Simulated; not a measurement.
Values are calculated unless marked as measured or tabulated.
Question: Species: the lawrencium ion Lr2+. Configuration: [Rn] 5f14 7s1 (the NIST ground configuration). Code: a radial shooting solver on a logarithmic mesh with Libxc functionals. Model: scalar-relativistic Kohn-Sham, PBEsol, spin-polarised, spherical densities, finite nucleus; open shells are filled with parallel spins first (spin-orbit coupling, left out, can overturn this in heavy ions); Fermi nuclear charge, rms radius 5.95 fm (estimated from 0.836 A^(1/3) + 0.57 fm); hard spherical wall at 3.5 bohr. Some entries of the table are withheld. Estimate them.

orbital  occ.  eigenvalue (eV)  r(max) (bohr)
1s up       1        -153712.2       0.006495
1s down     1        -153712.2       0.006495
2s up       1        -30086.87        0.04016
2s down     1        -30086.85        0.04016
2p up       3        -23839.05        0.03567
2p down     3        -23839.03        0.03567
3s up       1        -7868.820         0.1148
3s down     1        -7868.809         0.1148
3p up       3        -6177.207         0.1206
3p down     3        -6177.196         0.1206
3d up       5        -4959.509        0.09921
3d down     5        -4959.498        0.09921
4s up       1        -2139.187         0.2544
4s down     1        -2139.166         0.2544
4p up       3        -1589.393         0.2778
4p down     3        -1589.369         0.2778
4d up       5        -1125.384         0.2802
4d down     5        -1125.358         0.2802
4f up       7        -665.1625         0.2384
4f down     7        -665.1390         0.2384
5s up       1        -509.8322         0.5141
5s down     1        -509.8032         0.5142
5p up       3        -331.6547         0.5788
5p down     3        -331.6224         0.5788
5d up       5        -170.4271         0.6431
5d down     5        -170.3771         0.6430
6s up       1         -83.6213          1.072
6s down     1         -83.4740          1.072
6p up       3         -42.9255          1.319
6p down     3         -42.5486          1.316
5f up       7         -24.4161         0.7638
5f down     7         -24.2805         0.7633
6d up       0              (1)          1.814
6d down     0              (2)          1.788
7s up       1              (3)          2.287
7s down     0              (4)          2.280
7p up       0          12.0571          2.517
7p down     0          13.2732          2.518
6f up       0          20.9273            (5)
6f down     0          22.2134            (6)

Answer: 
(1) 6d up eigenvalue (eV): -9.4466
(2) 6d down eigenvalue (eV): -8.5420
(3) 7s up eigenvalue (eV): -6.5588
(4) 7s down eigenvalue (eV): -5.2385
(5) 6f up r(max) (bohr): 2.370
(6) 6f down r(max) (bohr): 2.365

Cost: the calculation behind this took 0.32 s of wall time on one thread (processor not recorded).
